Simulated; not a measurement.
Reactions of C3H6Zn (`C=[CH][Zn][CH3]`).

Program: an electronic-structure code. Geometries: PBE0-D4/def2-TZVP. ΔE: electronic, gas phase. CBS: MP2 limit from def2 TZ/QZ plus the TZ coupled-cluster correction, frozen cores. This one scheme is used for every species. Scalar relativity is left out up to krypton. One conformer a species, not always the lowest.

| reaction | CCSD(T)/CBS(def2) (kJ/mol) |
| --- | --- |
| `C=[CH][Zn][CH3]` + `NB(F)F` → `CNB(F)F` + `C=[CH][ZnH]` | ? |
| `C=[CH][Zn][CH3]` + ethylene → `C=[CH][Zn][CH]=C` + CH₄ | -6 |
| `C=[CH][Zn][CH3]` + PH₃ → `[CH3][Zn][PH2]` + ethylene | -69 |
| `C=[CH][Zn][CH3]` + `[NH2][AlH2]` → `[CH3][Zn][NH][AlH2]` + ethylene | -51 |
| `C=[CH][Zn][CH3]` + trimethylsilanol → `[CH3][Zn][O][Si](C)(C)C` + ethylene | -91 |

Question: Fill in the missing values. (Best estimate.)

Answer: The calculation gave: `C=[CH][Zn][CH3]` + `NB(F)F` → `CNB(F)F` + `C=[CH][ZnH]`: +66.7 kJ/mol.

Largest T1 diagnostic: 0.015, for `C=[CH][ZnH]`.

Wall-clock times of runs on species here: PBE0-D4/def2-TZVP vibrational analysis (12 runs), 1.7 s to 3.4 min each. They ran on 2 to 4 threads of various AMD EPYC and Arm Neoverse processors (where recorded), plus one NVIDIA H100 GPU for one of the runs. Some shared hosts and GPUs; development build.
